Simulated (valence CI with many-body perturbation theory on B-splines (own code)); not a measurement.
# Th74+: electric-dipole lines

Computed by valence CI with perturbative core correlation (CI+MBPT): six valence electrons over a frozen Dirac-Fock core [Ne], radial functions for each j: 9 s, 9 p, 8 d, 6 f, 3 g, 1 h, with the one-electron correlation potential Σ1, the two-electron term Σ2, the three-electron term Σ3, Breit, model QED; selected CI, second order for the rest, scaled by the run's own slope (own B-spline code, finite nucleus).

The last digits are not significant, and no measured levels were compared; by estimate large intervals hold to a few tenths of a per cent, small ones and those within an open d or f shell to about a per cent. Among the levels kept, up to 1200 cm⁻¹ of a level comes from second order outside the variational space, and about a tenth of that is noise between levels of different J, which matters for small intervals.

Lines 51 to 100 of 154 in falling wavelength, among levels below 108.34 Ry, chosen from the strongest by gf and those to the six lowest levels. Wavelengths and rates use the calculated energies. Electric multipoles are in the length gauge with retardation, E1 and E2 with the static RPA response of the core. Weak lines are less certain than strong ones. Lines between different terms over intervals too small for the method are left out, as are lines whose strength nearly cancels. The highest levels of a list are the least certain.

Levels are named by their leading jj configuration (3d3/2^4 stands for four electrons in 3d with j = 3/2), which in mixed levels can hold well under half, so a name can repeat and another be missing. Letters in brackets count levels of one name in rising energy.

| λ vac (nm) | Upper | Lower | A (s⁻¹) | S (a.u.) with core polarisation | S without |
| --- | --- | --- | --- | --- | --- |
| 3.919 | (3s^2 3p1/2^2 3d3/2^2) J=2 | (3s^2 3p1/2^2 3p3/2 3d3/2) J=2 | 1.86e+10 | 2.76e-03 | 2.79e-03 |
| 3.833 | (3s^2 3p1/2^2 3d3/2 3d5/2) J=3 | (3s^2 3p1/2^2 3p3/2 3d5/2) J=4 | 8.94e+09 | 1.74e-03 | 1.76e-03 |
| 3.798 | (3s^2 3p1/2^2 3d3/2 3d5/2) J=2 | (3s^2 3p1/2^2 3p3/2 3d5/2) J=2 | 7.72e+08 | 1.04e-04 | 1.05e-04 |
| 3.789 | (3s^2 3p1/2 3p3/2^2 3d3/2) J=2 [b] | (3s^2 3p1/2 3p3/2^3) J=1 | 6.25e+08 | 8.39e-05 | 8.46e-05 |
| 3.716 | (3s^2 3p1/2 3p3/2^2 3d3/2) J=3 [b] | (3s^2 3p1/2 3p3/2^3) J=2 | 2.46e+09 | 4.37e-04 | 4.42e-04 |
| 3.714 | (3s^2 3p1/2^2 3d3/2 3d5/2) J=1 | (3s^2 3p1/2^2 3p3/2 3d5/2) J=2 | 2.10e+10 | 1.59e-03 | 1.61e-03 |
| 3.673 | (3s^2 3p1/2^2 3d3/2^2) J=0 | (3s^2 3p1/2^2 3p3/2 3d3/2) J=1 | 6.80e+10 | 1.66e-03 | 1.68e-03 |
| 3.616 | (3s^2 3p1/2^2 3d3/2 3d5/2) J=4 | (3s^2 3p1/2^2 3p3/2 3d5/2) J=4 | 3.03e+10 | 6.37e-03 | 6.44e-03 |
| 3.588 | (3s^2 3p1/2 3p3/2^2 3d3/2) J=2 [c] | (3s^2 3p1/2 3p3/2^3) J=2 | 3.50e+09 | 4.00e-04 | 4.05e-04 |
| 3.387 | (3s^2 3p1/2 3p3/2^2 3d3/2) J=1 [c] | (3s^2 3p1/2 3p3/2^3) J=1 | 1.21e+10 | 6.98e-04 | 7.07e-04 |
| 3.385 | (3s^2 3p1/2 3p3/2^2 3d5/2) J=4 [b] | (3s^2 3p1/2^2 3d5/2^2) J=4 | 1.28e+08 | 2.21e-05 | 2.24e-05 |
| 3.342 | (3s^2 3p1/2 3p3/2^2 3d3/2) J=1 [d] | (3s^2 3p1/2 3p3/2^3) J=2 | 4.60e+09 | 2.54e-04 | 2.59e-04 |
| 3.327 | (3s^2 3p1/2 3p3/2^2 3d3/2) J=4 | (3s^2 3p1/2^2 3d3/2 3d5/2) J=4 | 1.10e+08 | 1.80e-05 | 1.82e-05 |
| 2.600 | (3s^2 3p1/2 3p3/2^2 3d5/2) J=3 [a] | (3s^2 3p1/2 3p3/2^3) J=2 | 2.45e+09 | 1.49e-04 | 1.50e-04 |
| 2.486 | (3s^2 3p1/2 3p3/2^2 3d5/2) J=1 [a] | (3s^2 3p1/2 3p3/2^3) J=2 | 2.00e+11 | 4.55e-03 | 4.60e-03 |
| 2.438 | (3s^2 3p1/2^2 3d5/2^2) J=2 | (3s^2 3p1/2^2 3p3/2 3d5/2) J=1 | 4.07e+11 | 1.46e-02 | 1.47e-02 |
| 2.430 | (3s^2 3p1/2 3p3/2^2 3d5/2) J=1 [a] | (3s^2 3p1/2 3p3/2^3) J=1 | 1.27e+11 | 2.71e-03 | 2.73e-03 |
| 2.425 | (3s^2 3p1/2^2 3d5/2^2) J=4 | (3s^2 3p1/2^2 3p3/2 3d5/2) J=3 | 1.10e+12 | 6.95e-02 | 7.02e-02 |
| 2.417 | (3s^2 3p1/2 3p3/2^2 3d5/2) J=0 | (3s^2 3p1/2 3p3/2^3) J=1 | 3.19e+11 | 2.22e-03 | 2.24e-03 |
| 2.407 | (3s^2 3p1/2^2 3d3/2 3d5/2) J=3 | (3s^2 3p1/2^2 3p3/2 3d3/2) J=3 | 1.25e+11 | 6.03e-03 | 6.08e-03 |
| 2.396 | (3s^2 3p1/2^2 3p3/2 3d5/2) J=2 | (3s^2 3p1/2^2 3p3/2^2) J=2 | 4.89e+11 | 1.66e-02 | 1.68e-02 |
| 2.382 | (3s^2 3p1/2 3p3/2^2 3d5/2) J=2 [a] | (3s^2 3p1/2 3p3/2^3) J=2 | 1.30e+10 | 4.34e-04 | 4.38e-04 |
| 2.366 | (3s^2 3p1/2^2 3d5/2^2) J=2 | (3s^2 3p1/2^2 3p3/2 3d5/2) J=3 | 2.17e+11 | 7.09e-03 | 7.16e-03 |
| 2.354 | (3s^2 3p1/2^2 3d3/2 3d5/2) J=3 | (3s^2 3p1/2^2 3p3/2 3d3/2) J=2 | 6.25e+11 | 2.82e-02 | 2.84e-02 |
| 2.344 | (3s^2 3p1/2 3p3/2^2 3d5/2) J=3 [b] | (3s^2 3p1/2 3p3/2^3) J=2 | 2.28e+09 | 1.02e-04 | 1.03e-04 |
| 2.343 | (3s^2 3p1/2^2 3d3/2 3d5/2) J=2 | (3s^2 3p1/2^2 3p3/2 3d3/2) J=1 | 4.91e+11 | 1.56e-02 | 1.57e-02 |
| 2.343 | (3s^2 3p1/2^2 3d3/2 3d5/2) J=2 | (3s^2 3p1/2^2 3p3/2 3d3/2) J=3 | 3.26e+10 | 1.03e-03 | 1.05e-03 |
| 2.341 | (3s^2 3p1/2^2 3p3/2 3d5/2) J=1 | (3s^2 3p1/2^2 3p3/2^2) J=0 | 8.03e+11 | 1.53e-02 | 1.54e-02 |
| 2.331 | (3s^2 3p1/2 3p3/2^2 3d5/2) J=2 [a] | (3s^2 3p1/2 3p3/2^3) J=1 | 4.40e+10 | 1.37e-03 | 1.39e-03 |
| 2.326 | (3s^2 3p1/2 3p3/2^2 3d5/2) J=2 [b] | (3s^2 3p1/2 3p3/2^3) J=2 | 2.85e+11 | 8.85e-03 | 8.94e-03 |
| 2.319 | (3s^2 3p1/2^2 3d3/2 3d5/2) J=4 | (3s^2 3p1/2^2 3p3/2 3d3/2) J=3 | 8.59e+11 | 4.76e-02 | 4.81e-02 |
| 2.314 | (3s^2 3p1/2 3p3/2^2 3d5/2) J=1 [b] | (3s^2 3p1/2 3p3/2^3) J=2 | 4.24e+11 | 7.77e-03 | 7.85e-03 |
| 2.312 | (3s^2 3p1/2^2 3d3/2 3d5/2) J=1 | (3s^2 3p1/2^2 3p3/2 3d3/2) J=0 | 4.27e+11 | 7.81e-03 | 7.89e-03 |
| 2.311 | (3s^2 3p1/2^2 3d3/2 3d5/2) J=1 | (3s^2 3p1/2^2 3p3/2 3d3/2) J=1 | 3.96e+11 | 7.24e-03 | 7.31e-03 |
| 2.296 | (3s^2 3p1/2^2 3p3/2 3d5/2) J=3 | (3s^2 3p1/2^2 3p3/2^2) J=2 | 1.43e+12 | 5.98e-02 | 6.04e-02 |
| 2.293 | (3s^2 3p1/2^2 3d3/2 3d5/2) J=2 | (3s^2 3p1/2^2 3p3/2 3d3/2) J=2 | 3.10e+11 | 9.22e-03 | 9.31e-03 |
| 2.287 | (3s^2 3p1/2^2 3d5/2^2) J=0 | (3s^2 3p1/2^2 3p3/2 3d5/2) J=1 | 1.90e+12 | 1.12e-02 | 1.13e-02 |
| 2.281 | (3s^2 3p1/2 3p3/2^2 3d5/2) J=3 [c] | (3s^2 3p1/2 3p3/2^3) J=2 | 1.74e+12 | 7.13e-02 | 7.20e-02 |
| 2.277 | (3s^2 3p1/2 3p3/2^2 3d5/2) J=2 [b] | (3s^2 3p1/2 3p3/2^3) J=1 | 1.13e+12 | 3.30e-02 | 3.33e-02 |
| 2.276 | (3s^2 3p1/2^2 3d5/2^2) J=4 | (3s^2 3p1/2^2 3p3/2 3d5/2) J=4 | 4.17e+11 | 2.18e-02 | 2.20e-02 |
| 2.272 | (3s^2 3p1/2 3p3/2^2 3d5/2) J=2 [c] | (3s^2 3p1/2 3p3/2^3) J=2 | 1.24e+12 | 3.59e-02 | 3.63e-02 |
| 2.269 | (3s^2 3p1/2^2 3d5/2^2) J=2 | (3s^2 3p1/2^2 3p3/2 3d5/2) J=2 | 1.09e+12 | 3.14e-02 | 3.17e-02 |
| 2.265 | (3s^2 3p1/2 3p3/2^2 3d5/2) J=1 [b] | (3s^2 3p1/2 3p3/2^3) J=1 | 1.12e+12 | 1.93e-02 | 1.95e-02 |
| 2.262 | (3s^2 3p1/2^2 3d3/2 3d5/2) J=1 | (3s^2 3p1/2^2 3p3/2 3d3/2) J=2 | 5.62e+10 | 9.63e-04 | 9.72e-04 |
| 2.233 | (3s^2 3p1/2^2 3p3/2 3d5/2) J=1 | (3s^2 3p1/2^2 3p3/2^2) J=2 | 1.13e+11 | 1.86e-03 | 1.88e-03 |
| 2.225 | (3s^2 3p1/2 3p3/2^2 3d5/2) J=2 [c] | (3s^2 3p1/2 3p3/2^3) J=1 | 8.68e+11 | 2.36e-02 | 2.38e-02 |
| 2.182 | (3s^2 3p1/2 3p3/2^2 3d5/2) J=4 [b] | (3s^2 3p1/2^2 3d3/2 3d5/2) J=4 | 5.09e+08 | 2.35e-05 | 2.38e-05 |
| 2.169 | (3s^2 3p1/2 3p3/2^2 3d5/2) J=5 | (3s^2 3p1/2^2 3d3/2 3d5/2) J=4 | 1.92e+09 | 1.06e-04 | 1.08e-04 |
| 2.110 | (3s^2 3p1/2 3p3/2^2 3d5/2) J=4 [b] | (3s^2 3p1/2^2 3d3/2 3d5/2) J=3 | 1.62e+09 | 6.75e-05 | 6.84e-05 |
| 2.088 | (3s^2 3p1/2 3p3/2^2 3d3/2) J=3 [a] | (3s^2 3p1/2^2 3d3/2^2) J=2 | 1.62e+09 | 5.08e-05 | 5.15e-05 |

The run behind this needed 7.2 min of wall time on one thread of Intel Xeon at 2.3 GHz. The host was shared with other jobs, which can slow a run.
